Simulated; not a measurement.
Species: neutral bohrium. Configuration: [Rn] 5f14 6d5 7s2 (the NIST ground configuration). Calculated with a radial shooting solver on a logarithmic mesh with Libxc functionals: scalar-relativistic Kohn-Sham, PBEsol, spin-unpolarised, spherical densities, finite nucleus; Fermi nuclear charge, rms radius 5.97 fm (estimated from 0.836 A^(1/3) + 0.57 fm).

Normalised radial functions P(r) = r R(r), r in bohr:

| r | 7s |
|---|---|
| 0.001276 | 0.0442 |
| 0.001785 | 0.0504 |
| 0.002478 | 0.0552 |
| 0.003468 | 0.0572 |
| 0.004853 | 0.0535 |
| 0.006736 | 0.0416 |
| 0.009427 | 0.0179 |
| 0.01319 | -0.0172 |
| 0.01846 | -0.0565 |
| 0.02562 | -0.0809 |
| 0.03586 | -0.0646 |
| 0.05018 | 0.0078 |
| 0.06965 | 0.0943 |
| 0.09747 | 0.0980 |
| 0.1364 | -0.0386 |
| 0.1893 | -0.1547 |
| 0.2649 | -0.0244 |
| 0.3708 | 0.2026 |
| 0.5147 | 0.0914 |
| 0.7202 | -0.2607 |
| 1.008 | -0.2607 |
| 1.399 | 0.1739 |
| 1.958 | 0.5973 |
| 2.74 | 0.6600 |
| 3.803 | 0.4400 |
| 5.322 | 0.1807 |
| 7.447 | 0.0437 |
| 10.34 | 0.0056 |
| 14.47 | 0.0003 |

7s: eigenvalue -7.318 eV, 6 radial nodes at r = 0.0113, 0.0488, 0.126, 0.274, 0.562, 1.25 bohr, <r> = 2.88 bohr, 90 % of the charge inside 4.23 bohr.

Time and hardware: the calculation behind this needed 0.27 s of wall time on one thread (processor not recorded).
